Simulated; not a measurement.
Bk3+, 94 electrons, occupied as [Rn] 5f8. Calculated with a radial shooting solver on a logarithmic mesh with Libxc functionals: Dirac Kohn-Sham, BLYP, spin-unpolarised, spherical densities, finite nucleus; open shells are shared between the two j in proportion to 2j + 1; Fermi nuclear charge, rms radius 5.82 fm (estimated from 0.836 A^(1/3) + 0.57 fm).

Spin-orbit splittings of the eigenvalues, e(l+1/2) - e(l-1/2), with zeta = 2 splitting/(2l+1) and mean radii in bohr:

| shell | occ. | splitting (eV) | zeta (eV) | <r> j=l-1/2 | <r> j=l+1/2 |
|---|---|---|---|---|---|
| 2p | 6 | 4997 | 3331 | 0.04176 | 0.05270 |
| 3p | 6 | 1167 | 778.2 | 0.1271 | 0.1467 |
| 3d | 10 | 229.4 | 91.76 | 0.1260 | 0.1317 |
| 4p | 6 | 312.4 | 208.3 | 0.2909 | 0.3288 |
| 4d | 10 | 56.35 | 22.54 | 0.3234 | 0.3344 |
| 4f | 14 | 15.33 | 4.381 | 0.3190 | 0.3243 |
| 5p | 6 | 78.77 | 52.51 | 0.6215 | 0.7016 |
| 5d | 10 | 11.76 | 4.703 | 0.7726 | 0.8002 |
| 5f | 8 | 1.578 | 0.4508 | 1.149 | 1.182 |
| 6p | 6 | 13.00 | 8.664 | 1.458 | 1.695 |

The run behind this took 0.3 s of wall time on one thread of Intel Xeon Platinum 8259CL. The host was shared with other jobs.
